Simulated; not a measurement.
Consider the substitution at a C–C bond: `CBC(C)N` + `[SH][SnH]([Cl])[Cl]` → `C[S][SnH]([Cl])[Cl]` + `CBCN`.

Computed with an electronic-structure code on PBE0-D4/def2-TZVP structures; ΔE is electronic, products minus reactants. CCSD(T)/CBS adds triple-zeta CCSD(T) − MP2 to the extrapolated MP2 energy (def2 sets, frozen cores). Functionals use def2-TZVPP. B3LYP here is the variant with VWN-RPA as its local correlation; programs differ in this. def2 core potentials past Kr. For Sn outer-core shells are correlated without core-valence functions, which leaves a few kJ/mol of doubt a bond. Each species was taken in one conformer, which may not be the lowest.

```csv
level,ΔE (kJ/mol),difference from CCSD(T)/CBS
PBE-D4,4.2,-4.7
r2SCAN-D4,7.0,-1.9
PBE0-D4,6.4,-2.5
B3LYP-D4,5.3,-3.6
ωB97X-V,8.6,-0.3
ωB97M-V,9.0,0.1
B2PLYP,7.9,-1.0
PBE,4.5,-4.4
r2SCAN,7.0,-1.9
PBE0,6.9,-2.0
B3LYP,5.9,-3.0
HF/def2-TZVPP,10.0,1.1
MP2/def2-TZVPP,11.1,2.2
SCS-MP2/def2-TZVPP,10.9,2.0
CCSD/def2-TZVPP,13.8,4.9
CCSD(T)/def2-TZVPP,13.1,4.2
HF/def2-QZVPP,10.0,1.1
MP2/def2-QZVPP,8.7,-0.2
SCS-MP2/def2-QZVPP,8.7,-0.2
HF/CBS(def2),10.0,1.1
MP2/CBS(def2),6.9,-2.0
CCSD/CBS(def2),9.7,0.8
CCSD(T)/CBS,8.9,0
```

Largest T1 diagnostic among the species: 0.011.

CCSD(T)/CBS has its own doubt, a few kJ/mol and more with outer-core shells, so smaller differences from it don't rank the levels.

Wall-clock times of runs on species here (6 to 15 atoms): PBE-D4/def2-TZVPP single point (4 runs), 3 to 6.5 s each on 2 to 4 threads; CCSD(T)/def2-TZVPP single point (4 runs), 13 s to 15 min each on 2 to 4 threads, plus one NVIDIA H100 GPU for 2 of the runs. They ran on AMD EPYC 7R13 or Arm Neoverse V1 (where recorded). Some hosts and some GPUs were shared, and the program was a development build.
